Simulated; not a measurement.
`C[AsH]C[SiH3]` + `[OH][Ge][Cl]` → `[SiH3][O][Ge][Cl]` + `C[AsH]C` at 500 K and 1 bar (ligand exchange at the Si–C bond).

Program: an electronic-structure code. Geometries: PBE0-D4/def2-TZVP. ΔE: electronic, gas phase. CCSD(T)/CBS adds triple-zeta CCSD(T) − MP2 to the extrapolated MP2 energy (def2 sets, frozen cores). For As, Ge outer-core shells are correlated without core-valence functions, which leaves a few kJ/mol of doubt a bond. Scalar relativity is left out up to krypton. Each species was taken in one conformer, which may not be the lowest.

```
            species  CCSD(T)/CBS energy (Eh)  H − E (kJ/mol)  S (J/(mol·K))
    `C[AsH]C[SiH3]`              -2605.60300           307.1          443.5
     `[OH][Ge][Cl]`              -2611.73425            64.8          325.3
`[SiH3][O][Ge][Cl]`              -2902.05095           120.4          404.8
          `C[AsH]C`              -2315.32263           252.6          361.5
```

H − E and S are ideal-gas, rigid-rotor, harmonic terms from PBE0-D4/def2-TZVP, for one conformer and one mirror image of each species. 1 Eh = 2625.50 kJ/mol, R = 8.31446 J/(mol·K).

Q: By hand: ΔE, ΔH, ΔS and ΔG.

A: ΔE = (-2902.05095) + (-2315.32263) − (-2605.60300) − (-2611.73425) = -0.03633 Eh = -95.4 kJ/mol. Δ(H − E) = 120.4 + 252.6 − 307.1 − 64.8 = 1.1, so ΔH = -94.3 kJ/mol. ΔS = 404.8 + 361.5 − 443.5 − 325.3 = -2.5 J/(mol·K). ΔG = -94.3 − 500 × (-2.5)/1000 = -93.0 kJ/mol.

Q: By hand: the equilibrium constant, and the temperature at which ΔG would vanish if ΔH and ΔS stayed fixed.

A: log₁₀ K = −ΔG/(RT ln 10) = 9.7. ΔG = 0 at ΔH/ΔS = 37720 K, far beyond where these terms or the molecules hold.

The number of gas molecules stays the same, so ΔS is small and ΔH decides. A doubt of 5 kJ/mol in ΔE shifts log₁₀ K by 0.5 here. Other conformers and mirror images would add mixing entropy, several J/(mol·K) or more a flexible species. Modes under 60 cm⁻¹, often nearly free rotors, make the harmonic entropy too high. These are equilibria of isolated gas molecules and say nothing of rates. Largest T1 diagnostic: 0.014 (customary marks: 0.02 for closed shells, 0.045 for open ones).

Wall times of runs on species here (4 to 13 atoms): PBE0-D4/def2-TZVP relaxation (4 runs), 24 to 99 s each; PBE0-D4/def2-TZVP vibrational analysis (4 runs), 82 s to 3.7 min each. They ran on 2 to 4 threads of virtual AMD Turin (where recorded). Some hosts were shared with other jobs. The program was a development build.
